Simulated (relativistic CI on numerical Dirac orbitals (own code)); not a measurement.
## Forbidden lines of Es⁶⁰⁺

Computed by Dirac-Coulomb-Breit CI, KLI orbitals optimised for each configuration, model QED (radiative potential, 1s self-energy scaled to tabulated hydrogen-like ionisation energies), unscaled Slater integrals (own radial code, finite nucleus).

Configurations in the expansion (outside the closed core [Ar] 3d10): 4s²4p⁶4d³, 4s²4p⁶4d²4f, 4s²4p⁵4d⁴, 4s²4p⁵4d³4f, 4s4p⁶4d⁴, 4s4p⁶4d³4f, 4s²4p⁶4d4f5s, 4s²4p⁶4d²5s, 4s²4p⁶4d²5p, 4s²4p⁵4d³5s, 4p⁶4d⁴4f, 4s²4p⁶4d²5f, 4s4p⁶4d²4f5s, 4s²4p⁶4d5s5p, 4s²4p⁶4d²6s, 4s²4p⁶4d²6p, 4s²4p⁶4d²6f, 4s²4p⁶4d²7p, 4s²4p⁶4d4f², 4s²4p⁶4f³, 4s²4p⁵4d4f³, 4s4p⁶4d4f³, 4s²4p⁶4f²5s, 4p⁶4d⁵, 4p⁵4d⁶, 4p⁵4d⁵4f, 4s²4p⁶4d5s², 4s²4p⁶4f5s², 4s²4p⁵4d4f5s², 4s4p⁶4d4f5s². Double excitations out of closed p, d and f shells are left out; levels of such configurations are missing from the list, as are those of other unlisted configurations, and high levels can miss mixing partners. These lack a partner that the ground configuration has and come out too high: 4s²4p⁶4d²5p, 4s²4p⁵4d³5s, 4s²4p⁶4d²5f, 4s²4p⁶4d²6s, 4s²4p⁶4d²6p.

```
λ vac (Å)                      Lower                      Upper  Type   A (s⁻¹)  E lower (eV)  E upper (eV)
   119.83        4s²4p⁶4d³ ⁴F7/2 [8]       4s²4p⁶4d³ ²D5/2 [20]    M1  1.85e+06       165.734       269.204
   127.25       4s²4p⁶4d³ ⁴P3/2 [10]       4s²4p⁶4d³ ²D5/2 [20]    M1  3.57e+06       171.772       269.204
   129.78       4s²4p⁶4d³ ⁴P5/2 [11]       4s²4p⁶4d³ ²D5/2 [20]    M1  3.16e+06       173.671       269.204
   132.57        4s²4p⁶4d³ ²H9/2 [4]       4s²4p⁶4d³ ²F7/2 [14]    M1  9.05e+05        86.465       179.991
   132.58        4s²4p⁶4d³ ⁴F5/2 [2]       4s²4p⁶4d³ ⁴P5/2 [11]    M1  6.39e+05        80.155       173.671
   132.74        4s²4p⁶4d³ ²G7/2 [5]       4s²4p⁶4d³ ²F5/2 [15]    M1  1.60e+06        86.838       180.239
   133.10        4s²4p⁶4d³ ²G7/2 [5]       4s²4p⁶4d³ ²F7/2 [14]    M1  1.19e+06        86.838       179.991
   135.33        4s²4p⁶4d³ ⁴F5/2 [2]       4s²4p⁶4d³ ⁴P3/2 [10]    M1  2.70e+06        80.155       171.772
   135.78        4s²4p⁶4d³ ²D5/2 [7]       4s²4p⁶4d³ ²D3/2 [16]    M1  3.36e+06       101.873       193.188
   136.11       4s²4p⁶4d³ ⁴P3/2 [10]       4s²4p⁶4d³ ²P3/2 [19]    M1  4.16e+06       171.772       262.863
   137.13  4s²4p⁶4d²4f ⁴I°13/2 [106]  4s²4p⁶4d²4f ⁴I°15/2 [185]    M1  3.93e+06       494.517       584.933
   137.47        4s²4p⁶4d³ ⁴P3/2 [3]       4s²4p⁶4d³ ⁴P5/2 [11]    M1  3.79e+06        83.484       173.671
   138.93     4s²4p⁵4d⁴ ⁴I°13/2 [51]    4s²4p⁵4d⁴ ⁴I°15/2 [136]    M1  1.98e+06       427.872       517.117
   139.01       4s²4p⁶4d³ ⁴P5/2 [11]       4s²4p⁶4d³ ²P3/2 [19]    M1  3.62e+06       173.671       262.863
   139.14       4s²4p⁶4d³ ²P1/2 [12]       4s²4p⁶4d³ ²P3/2 [19]    M1  2.79e+06       173.754       262.863
   139.27        4s²4p⁶4d³ ⁴F7/2 [8]       4s²4p⁶4d³ ²G9/2 [17]    M1  6.07e+06       165.734       254.759
   139.36       4s²4p⁶4d³ ²F5/2 [15]       4s²4p⁶4d³ ²D5/2 [20]    M1  1.92e+06       180.239       269.204
   140.37        4s²4p⁶4d³ ²H9/2 [4]      4s²4p⁶4d³ ²H11/2 [13]    M1  2.18e+06        86.465       174.794
   140.43        4s²4p⁶4d³ ⁴P3/2 [3]       4s²4p⁶4d³ ⁴P3/2 [10]    M1  6.42e+06        83.484       171.772
   142.93        4s²4p⁶4d³ ⁴P1/2 [6]       4s²4p⁶4d³ ²P1/2 [12]    M1  6.74e+06        87.012       173.754
   143.54     4s²4p⁵4d⁴ ²K°15/2 [57]    4s²4p⁵4d⁴ ⁴I°15/2 [136]    M1  2.14e+06       430.741       517.117
   144.67        4s²4p⁶4d³ ⁴F9/2 [9]       4s²4p⁶4d³ ²G9/2 [17]    M1  4.35e+06       169.055       254.759
   144.88        4s²4p⁶4d³ ⁴F5/2 [2]        4s²4p⁶4d³ ⁴F7/2 [8]    M1  7.85e+06        80.155       165.734
   148.51        4s²4p⁶4d³ ²D3/2 [1]        4s²4p⁶4d³ ⁴P3/2 [3]    M1  4.49e+06         0.000        83.484
   150.12        4s²4p⁶4d³ ²H9/2 [4]        4s²4p⁶4d³ ⁴F9/2 [9]    M1  3.69e+06        86.465       169.055
   150.80        4s²4p⁶4d³ ²G7/2 [5]        4s²4p⁶4d³ ⁴F9/2 [9]    M1  2.09e+06        86.838       169.055
   154.68        4s²4p⁶4d³ ²D3/2 [1]        4s²4p⁶4d³ ⁴F5/2 [2]    M1  5.78e+06         0.000        80.155
   157.15        4s²4p⁶4d³ ²G7/2 [5]        4s²4p⁶4d³ ⁴F7/2 [8]    M1  1.88e+06        86.838       165.734
   158.21        4s²4p⁶4d³ ²D5/2 [7]       4s²4p⁶4d³ ²F5/2 [15]    M1  1.84e+06       101.873       180.239
   172.68        4s²4p⁶4d³ ²D5/2 [7]       4s²4p⁶4d³ ⁴P5/2 [11]    M1  1.52e+06       101.873       173.671
```

Terms are leading LS components. Brackets give the number of a level in order of energy, since labels repeat. The list gives strong lines, with weight on those to low levels, among the lowest 400 of 9109 levels, so that lines to higher ones, which can be the strongest, are missing. Levels whose partners in the same complex of configurations lie outside the list can be far off, and so can their lines. Rates are taken at the computed energies, electric ones in the length gauge.

At this charge energies of transitions that change n are usually good to better than 1 %, and those within a shell (Δn = 0) to a few per cent.

LS names give the leading component of a level, which can be under half, so a name can repeat, a term be missing and a line seem to break the LS rules.

Timing: the run behind this needed 16 s on one thread of Arm Neoverse V1. The host was shared, so the time is rough.
